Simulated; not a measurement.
Reaction (cleavage of the B–B bond): `BB(C)C[SiH3]` + NH₃ → `CB(N)C[SiH3]` + BH₃

Computed with an electronic-structure code on PBE0-D4/def2-TZVP structures; ΔE is electronic, products minus reactants. CBS: MP2 limit from def2 TZ/QZ plus the TZ coupled-cluster correction, frozen cores. This one scheme is used for every species. Functionals use def2-TZVPP. Each species was taken in one conformer, which may not be the lowest.

```csv
level,ΔE (kJ/mol)
PBE-D4,-124.2
CCSD/def2-TZVPP,-140.6
HF/CBS(def2),-149.2
CCSD/CBS(def2),-137.0
```

(1) What does CCSD(T)/CBS give? (Best estimate.)

Largest T1 diagnostic among the species: 0.011.

Results:

(1) Computed: -136.6 kJ/mol. The listed levels differ from it by 12.4, -4.0, -12.6, -0.4 kJ/mol.

In def2-TZVPP, CCSD(T) changes the Hartree–Fock value by +9.6 kJ/mol (the triples alone add +0.5 kJ/mol) and MP2 changes it by +4.1 kJ/mol. From PBE to PBE0 (25 % exact exchange), in def2-TZVPP and without D4, ΔE moves by −6.0 kJ/mol.

CCSD(T)/CBS has its own doubt, a few kJ/mol and more with outer-core shells, so smaller differences from it don't rank the levels.

Wall times of runs on species here (4 to 15 atoms): PBE0-D4/def2-TZVPP single point (4 runs), 0.45 to 2.9 s each; CCSD(T)/def2-TZVPP single point (4 runs), 0.85 s to 6.9 min each. They ran on 2 to 4 threads of various AMD EPYC and Intel Xeon processors (where recorded). Some hosts were shared with other jobs. The program was a development build.
